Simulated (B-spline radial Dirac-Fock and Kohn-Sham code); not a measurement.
## 6p1/2 photoionisation of Pa³⁺ near threshold

System: the Pa³⁺ ion, configuration [Rn] 5f2. The computed 6p1/2 threshold is 55.44 eV; without correlation, outer thresholds are uncertain by 1 to 2 eV. With an open shell the threshold is an average over the terms of the final ion.

These are calculated numbers from a radial atomic solver; the model is Dirac-Hartree-Slater photoionisation with all multipoles and Dirac-Fock thresholds. Interchannel coupling and autoionising resonances are not included, so magnitudes near threshold are approximate.

```csv
kinetic energy (eV),σ (Mb),β
1.5,1.55,1.98
1.9,1.52,1.98
2.3,1.48,1.98
2.9,1.43,1.97
3.7,1.38,1.97
4.6,1.31,1.96
5.7,1.23,1.95
7.2,1.15,1.93
9.0,1.05,1.91
11.2,0.939,1.89
14.0,0.822,1.86
17.5,0.703,1.81
21.9,0.586,1.76
27.4,0.470,1.69
34.2,0.364,1.60
42.8,0.272,1.48
53.5,0.195,1.33
66.9,0.136,1.14
83.7,0.0932,0.93
104.7,0.0632,0.70
130.9,0.0428,0.48
163.6,0.0289,0.25
204.6,0.0197,0.07
255.8,0.0138,-0.01
319.9,0.00998,0.05
400.0,0.00745,0.25
```

The cross section shows no minimum in this range. It is largest at the lowest energy, 1.55 Mb. β ranges from -0.01 (at 255.8 eV) to 1.98.
